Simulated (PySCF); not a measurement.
This PySCF input asks for the NMR shieldings of SMILES CC#[N+][Ga@@H-]([CH3])[N](C)C, C$_{5}$H$_{13}$GaN$_{2}$; the geometry comes from GFN2-xTB.

```python
import basis_set_exchange as bse
import numpy as np
from pyscf import gto, dft
from pyscf.prop import nmr

atoms = """
C     3.173008   -1.293313   -0.456277
C     2.292720   -0.221617   -0.117542
N     1.588308    0.648519    0.145424
Ga   -0.312956    1.221301    0.894180
C    -0.623262    2.949027   -0.084870
N    -1.230720   -0.322901    0.407801
C    -2.153422   -0.452723   -0.696331
C    -1.015871   -1.575202    1.094892
H     4.068914   -0.903461   -0.939930
H     3.454566   -1.826929    0.451251
H     2.664366   -1.979666   -1.133160
H     0.179366    1.062964    2.360010
H     0.208972    3.639468    0.081856
H    -1.536504    3.463863    0.226908
H    -0.696231    2.778894   -1.164103
H    -2.298964    0.526481   -1.156496
H    -3.129767   -0.828358   -0.358909
H    -1.779394   -1.147091   -1.464157
H    -1.958525   -1.994150    1.472405
H    -0.556603   -2.328510    0.435041
H    -0.346921   -1.399654    1.942579
"""
names = dict.fromkeys(["C", "N", "Ga", "H"], "pcSseg-1")
basis = {el: gto.basis.parse(bse.get_basis(n, elements=[el], fmt="nwchem")) for el, n in names.items()}
mol = gto.M(atom=atoms, basis=basis, charge=0, verbose=0)
mf = dft.RKS(mol, xc="PBE0")
mf.grids.level = 2
mf.grids.alignment = dft.numint.BLKSIZE   # the property module wants whole blocks of grid points
mf.conv_tol = 1e-9
mf.kernel()

calc = nmr.RKS(mf)   # GIAO
C = mf.mo_coeff
Co = C[:, mf.mo_occ > 0]
resp = mf.gen_response(singlet=True, hermi=2)
def vind(x):   # induced exchange potential for any number of trial vectors
    d = np.einsum("pi,xij,qj->xpq", C, 2 * x.reshape(-1, C.shape[1], Co.shape[1]), Co, optimize=True)
    return np.einsum("xpq,pi,qj->xij", resp(d - d.transpose(0, 2, 1)), C, Co, optimize=True).ravel()
mo1, _ = nmr.rhf.solve_mo1(calc, with_cphf=vind)
sigma = calc.kernel(mo1)
for i, s in enumerate(sigma):   # ppm
    w = np.linalg.eigvalsh((s + s.T) / 2)
    print("%2d %-2s iso %8.1f  s11 %8.1f  s22 %8.1f  s33 %8.1f" % (i, mol.atom_pure_symbol(i), w.mean(), *w))
```

Q: Give the expected output.

A: 
```
 0 C  iso    185.7  s11    177.3  s22    178.8  s33    201.2
 1 C  iso     55.4  s11    -47.6  s22    -45.2  s33    259.0
 2 N  iso      6.9  s11   -155.8  s22   -149.9  s33    326.5
 3 Ga iso   1428.5  s11   1244.9  s22   1426.8  s33   1613.7
 4 C  iso    196.9  s11    192.7  s22    196.6  s33    201.4
 5 N  iso    217.2  s11    172.4  s22    223.0  s33    256.2
 6 C  iso    141.8  s11    115.7  s22    126.7  s33    182.9
 7 C  iso    139.8  s11    115.4  s22    120.9  s33    183.1
 8 H  iso     29.5  s11     24.3  s22     27.0  s33     37.1
 9 H  iso     29.4  s11     24.6  s22     27.5  s33     36.1
10 H  iso     29.3  s11     23.9  s22     28.2  s33     35.6
11 H  iso     27.3  s11     21.6  s22     22.4  s33     37.8
12 H  iso     32.1  s11     27.0  s22     29.1  s33     40.2
13 H  iso     31.9  s11     26.9  s22     28.4  s33     40.5
14 H  iso     31.8  s11     26.9  s22     29.9  s33     38.7
15 H  iso     28.4  s11     22.7  s22     28.5  s33     34.0
16 H  iso     29.0  s11     24.3  s22     26.4  s33     36.4
17 H  iso     29.1  s11     24.2  s22     27.1  s33     35.9
18 H  iso     28.8  s11     24.1  s22     26.3  s33     36.2
19 H  iso     29.2  s11     24.3  s22     28.0  s33     35.5
20 H  iso     28.3  s11     24.0  s22     27.2  s33     33.6
```

These numbers come from an equivalent density-fitted implementation of the same equations, which agrees with the script to about 0.01 ppm for H and up to a few tenths of a ppm for heavy atoms, so last digits may differ.

Relativistic effects, spin–orbit coupling among them, are left out; they matter for Ga and for the light atoms bonded to it.

Size and cost of the density-fitted run: 225 basis functions, 110 s wall time on 1 thread of an Arm Neoverse N1, shared host; peak memory 0.95 GiB.
